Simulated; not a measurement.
Input (RPA@PBE/def2-TZVPP):

Input:
```yaml
crystal:
  periodic: [false, false, false]
  atoms:
    - {symbol: Au, position_ang: [-0.00000000, -0.00000000, -0.39734904]}
    - {symbol: Cl, position_ang: [0.00000000, 0.00000000, 1.84650434]}
basis:
  gaussian:
    orbitals: def2-TZVPP
hamiltonian:
  xc: pbe
total_charge: 1
magnetization: {spin_polarized: true, initial_magnetization: 1}
correlation: {method: rpa, electrons: outside_noble_gas}
```

End of the output:

```
WARN dft: RAYON_NUM_THREADS=1 ignored (pool sized by the plan → 1); use --threads N
Functional definition: PBE
integrals: 0.06 GiB planned
647 factors; integrals over basis functions are off by at most 9.0e-4 eV
mean field: 0.26 GiB planned
mean field evaluation 1: about -16197.6695 eV, gradient 3.8e1 eV
mean field evaluation 2: about -16197.6669 eV, gradient 3.8e1 eV
mean field evaluation 4: about -16197.9088 eV, gradient 2.9e1 eV
mean field evaluation 8: about -16202.6021 eV, gradient 1.4e0 eV
mean field evaluation 16: about -16202.6105 eV, gradient 5.6e-4 eV
mean field evaluation 32: about -16202.0177 eV, gradient 1.6e-6 eV
mean field evaluation 64: about -16202.0953 eV, gradient 1.5e0 eV
mean field evaluation 96: about -16202.5215 eV, gradient 8.8e-1 eV
mean field evaluation 128: about -16200.6740 eV, gradient 4.9e0 eV
mean field evaluation 160: about -16177.8612 eV, gradient 3.9e1 eV
mean field evaluation 192: about -16202.6105 eV, gradient 4.5e-6 eV
mean field -16202.61052580 eV, -595.4349542994 hartree, gradient 4.5e-6 eV, S^2 0.753173; 12 other end points of the search recorded, 0 dependent functions left out
9 core orbitals not correlated
reference -16161.77184922 eV, -593.9341606163 hartree; 9, 8 occupied and 80, 81 virtual orbitals, 647 factors
Total energy: -16183.14183612 eV, -594.7194931500 hartree
```
